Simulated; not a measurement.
Values are calculated unless marked as measured or tabulated.
Mg3+, 9 electrons, occupied as 1s1 2s2 2p5 3d1 (not the ground configuration).

Level of theory: scalar-relativistic Kohn-Sham, PBE, spin-unpolarised, spherical densities, finite nucleus; Fermi nuclear charge, rms radius 3.057 fm (a radial shooting solver on a logarithmic mesh with Libxc functionals).

Energy parts (Ry):
total: -292.87492
kinetic: 293.08916
electron-nucleus: -685.35206
Hartree: 122.78700
exchange-correlation: -23.39902

Orbitals (lengths in bohr, moments of r in powers of bohr; <r^-3> diverges for s and p1/2; r(90%) holds 90 % of the orbital's charge):
[
 {"orbital": "1s", "occ.": "1", "eigenvalue (Ry)": "-106.0633", "r(90%)": "0.227", "<r^-3>": "-"},
 {"orbital": "2s", "occ.": "2", "eigenvalue (Ry)": "-11.47839", "r(90%)": "0.980", "<r^-3>": "-"},
 {"orbital": "2p", "occ.": "5", "eigenvalue (Ry)": "-9.25746", "r(90%)": "0.950", "<r^-3>": "37.85"},
 {"orbital": "3s", "occ.": "0", "eigenvalue (Ry)": "-2.80499", "r(90%)": "2.88", "<r^-3>": "-"},
 {"orbital": "3p", "occ.": "0", "eigenvalue (Ry)": "-2.29496", "r(90%)": "3.14", "<r^-3>": "4.220"},
 {"orbital": "3d", "occ.": "1", "eigenvalue (Ry)": "-1.55821", "r(90%)": "3.73", "<r^-3>": "0.2715"},
 {"orbital": "4d", "occ.": "0", "eigenvalue (Ry)": "-0.77827", "r(90%)": "7.48", "<r^-3>": "0.1134"},
 {"orbital": "4f", "occ.": "0", "eigenvalue (Ry)": "-0.71903", "r(90%)": "6.83", "<r^-3>": "0.02173"}
]

The highest occupied level is 3d at -21.201 eV. The configuration is held as typed, so some empty levels lie below it. The electron density at the nucleus is 658 e/bohr^3 (large components only). Summed over all electrons, <r^2> = 9.761 bohr^2, which gives a Langevin (diamagnetic) susceptibility term of -7.73 x 10^-6 cm^3/mol.

The calculation behind this took 0.09 s of wall time on one thread (processor not recorded).
